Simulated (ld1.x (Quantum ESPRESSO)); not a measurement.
## Logarithmic derivatives: Bk, PAW

- Element: Bk (Z = 97)
- Generator: ld1.x (Quantum ESPRESSO) 7.5
- Type: PAW
- Functional: PBEsol
- Relativity: scalar-relativistic
- Frozen core: [Xe] 4f14 5d10
- Valence charge: 19
- Reference configuration: 5f9 6s2 6p6 6d0.5 7s1.5 7p0
- Partial waves: 6s (bound): rcut 2.25, rcutus 2.75 bohr; 7s (bound): rcut 2.25, rcutus 2.75 bohr; 6p (bound): rcut 2.20, rcutus 2.55 bohr; 7p (bound, empty): rcut 2.20, rcutus 2.55 bohr; 6d (bound): rcut 3.15, rcutus 3.50 bohr; 6d channel at 0.8 Ry: rcut 3.15, rcutus 3.50 bohr; 5f (bound): rcut 1.55, rcutus 1.70 bohr; 5f channel at 2.9 Ry: rcut 1.55, rcutus 1.70 bohr
- Local potential: all-electron potential smoothed inside 2.10 bohr (lloc = -1)
- Core correction: Bessel-smoothed model core inside 1.80 bohr
- Augmentation charge: GAUSS, radius 1.30 bohr

The phase is arctan(r·u′/u) with u = r·R(r), unwrapped; energies in Ry, scanned from -6 to 5 Ry. A pole is an energy at which the radial function vanishes at the test radius. The pseudo phase is shifted by a multiple of π to meet the all-electron one at the reference energy, and phase errors are pseudo minus all-electron; the curves can meet again beyond the range given. Levels narrower than the energy grid can be missing from the lists of poles.

| channel | radius (bohr) | reference energy (Ry) | poles, all-electron | poles, pseudo | unbroken range about the reference energy with phases within 0.05 rad | phase error 1 Ry above the reference energy (rad) |
| --- | --- | --- | --- | --- | --- | --- |
| s | 3.79 | -0.29 | 0.64 | 0.64 | below 2.3 | +0.001 |
| p | 3.79 | -0.07 | -1.71, 1.76 | -1.71, 1.77 | below 3.7 | +0.000 |
| d | 3.79 | -0.06 | 0.35, 3.58 | 0.35, 3.13 | below 1.5 | -0.000 |
| f | 3.79 | -0.25 | -0.23, 2.36 | -0.23, 2.36 | the whole range | +0.000 |

The ghost test of this file was not conclusive. Its overlap operator is not positive definite in a basis up to 400 Ry (lowest eigenvalue p -0.03, d -0.24), so the file is unfit for use: the generalised eigenproblem breaks down once the basis is large enough, and its test numbers describe a broken file.

Phases in the p channel:

```csv
E (Ry),all-electron,pseudo
-6.00,1.459,1.459
-5.74,1.457,1.457
-5.48,1.454,1.454
-5.22,1.451,1.451
-4.96,1.447,1.447
-4.70,1.444,1.444
-4.44,1.440,1.440
-4.18,1.435,1.435
-3.92,1.430,1.430
-3.66,1.424,1.424
-3.40,1.418,1.418
-3.14,1.410,1.410
-2.88,1.401,1.401
-2.62,1.390,1.390
-2.36,1.374,1.374
-2.10,1.348,1.348
-1.84,1.226,1.226
-1.58,-1.729,-1.729
-1.32,-1.788,-1.788
-1.06,-1.827,-1.827
-0.80,-1.875,-1.875
-0.54,-1.944,-1.944
-0.28,-2.065,-2.065
-0.02,-2.331,-2.331
0.24,-3.059,-3.059
0.50,-3.998,-3.998
0.76,-4.377,-4.376
1.02,-4.534,-4.534
1.28,-4.619,-4.619
1.54,-4.675,-4.675
1.80,-4.718,-4.717
2.06,-4.754,-4.753
2.32,-4.788,-4.787
2.58,-4.826,-4.824
2.84,-4.871,-4.868
3.10,-4.933,-4.928
3.36,-5.038,-5.025
3.62,-5.267,-5.228
3.88,-5.979,-5.827
4.14,-7.080,-6.960
4.40,-7.469,-7.424
4.66,-7.615,-7.591
4.92,-7.690,-7.675
```

Run time: the run behind this needed 3.4 s of wall time on one thread (processor not recorded).
